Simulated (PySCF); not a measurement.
# Radial density of Rn (radon, neutral)

UHF, [Rn], closed-shell 1S. Computed with PySCF 2.14 in aug-cc-pVDZ-PP with ECP60MDF, with scalar relativity through the core potential. This is the valence pseudo-density: the core potential removes the inner electrons and smooths the orbitals near the nucleus.

```tsv
r (bohr)	4πr²ρ (e/bohr)
0.00486	1.283e-05
0.00817	3.542e-05
0.0137	9.361e-05
0.0231	0.0002198
0.0389	0.0003890
0.0654	0.0005262
0.110	0.002137
0.185	0.02274
0.311	0.4536
0.524	9.509
0.881	24.70
1.48	8.476
2.49	3.530
4.19	0.4560
7.05	0.004043
```

Energies and moments cover only the electrons outside the core potential. Spin-orbit coupling, which splits the p, d and f shells strongly at this Z, is absent.
